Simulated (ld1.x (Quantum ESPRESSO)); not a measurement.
Varying the ultrasoft potential for Am

Base potential:

| Property | Result |
| --- | --- |
| Element | Am |
| Generator | ld1.x (Quantum ESPRESSO) 7.5 |
| Type | ultrasoft |
| Functional | PBEsol |
| Relativity | scalar-relativistic |
| Frozen core | [Xe] 4f14 5d10 |
| Valence charge | 17 |
| Reference configuration | 5f7 6s2 6p6 6d1 7s1 7p0 |
| Partial waves | 6s (bound): rcut 2.10, rcutus 2.40 bohr; 7s (bound): rcut 2.10, rcutus 2.40 bohr; 6p (bound): rcut 2.95, rcutus 3.40 bohr; 7p (bound, empty): rcut 2.95, rcutus 3.40 bohr; 6d (bound): rcut 3.70, rcutus 4.65 bohr; 6d channel at 0.5 Ry: rcut 3.70, rcutus 4.65 bohr; 5f (bound): rcut 1.45, rcutus 1.85 bohr; 5f channel at 0.25 Ry: rcut 1.45, rcutus 1.85 bohr |
| Local potential | all-electron potential smoothed inside 2.90 bohr (lloc = -2) |
| Core correction | a·sin(br)/r model core inside 1.65 bohr |
| Augmentation charge | PSQ, radius 1.05 bohr |

All-electron outer shells of the reference configuration (PBEsol, scalar-relativistic, ld1.x):

```
shell  level (eV)  outermost node (bohr)  outermost maximum (bohr)
   5p     -232.30                   0.39                      0.67
   5d     -110.72                   0.41                      0.75
   6s      -50.43                   0.73                      1.26
   6p      -22.47                   0.83                      1.52
   7s       -3.77                   1.66                      3.43
   5f       -2.14                   0.41                      0.96
   6d       -1.02                   1.01                      2.48
   7p       -0.93                   2.16                      5.25
```

Cutoffs, loose and tight: the cutoffs (Ry, on a coarse ladder) from which the occupation-weighted sum of valence levels, in a spherical-Bessel basis at the reference potential, stays within 10 and 1 mRy of its value at 400 Ry. They do not see the model core or the augmentation charge, which bear on the density cutoff. Test errors are all-electron minus pseudo excitation energies from the reference, over the configurations 5f7 6s2 6p6 6d0 7s2 7p0; 5f7 6s2 6p6 6d0 7s1 7p0; 5f7 6s2 6p6 6d0 7s0 7p0; 5f6 6s2 6p6 6d1 7s1 7p0; 5f8 6s2 6p6 6d0 7s0 7p0; 5f7 6s2 6p6 6d0.5 7s1.5 7p0; 5f5 6s2 6p6 6d0 7s0 7p0. A dash means not determined; rows that change the core or the reference have their own tests. The largest error is taken over the tests solved by every variant that gives reliable tests at all: 5f7 6s2 6p6 6d0 7s0 7p0; 5f7 6s2 6p6 6d0 7s1 7p0; 5f7 6s2 6p6 6d0 7s2 7p0.

Cutoffs are not given where the Bessel-basis levels miss the radial ones by over 6 mRy, ghosts where they miss by over 20 mRy; a channel whose overlap is not positive is not tested.

A file whose overlap is not positive is unfit for use, and its test errors describe a broken file.

```tsv
change	outcome	cutoff, loose	cutoff, tight	bound ghosts	largest test error (meV)
base	generated	40 Ry	70 Ry	none	-23
local potential all-electron potential smoothed inside 2.28 bohr (lloc = -2)	generated, overlap not positive	–	–	not determined (overlap not positive)	-32
local potential all-electron potential smoothed inside 2.72 bohr (lloc = -2)	generated, overlap not positive	–	–	not determined (overlap not positive)	-22
local potential all-electron potential smoothed inside 3.46 bohr (lloc = -2)	generated	40 Ry	70 Ry	none	-25
local potential all-electron potential smoothed inside 3.72 bohr (lloc = -2)	generated	40 Ry	70 Ry	none	test run stopped at test 1 of 7 (negative rho)
local potential all-electron potential smoothed inside 4.30 bohr (lloc = -2)	generated	40 Ry	70 Ry	none	test run stopped at test 1 of 7 (negative rho)
local potential all-electron potential smoothed inside 4.84 bohr (lloc = -2)	generated	40 Ry	70 Ry	none	test run stopped at test 1 of 7 (negative rho)
local potential all-electron potential smoothed inside 5.38 bohr (lloc = -2)	failed: chargeps: negative rho	–	–	–	–
```

(1) What comes out with this change to the base: local potential all-electron potential smoothed inside 1.74 bohr (lloc = -2)?

Answers

(1) outcome: generated, overlap not positive; bound ghosts: not determined (overlap not positive); largest test error (meV): -17. A file whose overlap is not positive is unfit for use, and its test errors describe a broken file.

Reading the sweep of the rcloc (base included, trends over the rows without a ghost): The loose cutoff stays near 40 Ry. The generation fails at 5.38 bohr.

Time and hardware: 9 timed runs behind this (1 unconverged or failed) lasted 0.79 to 3.5 s of wall time each (median 2.2 s), on one thread (processor not recorded).
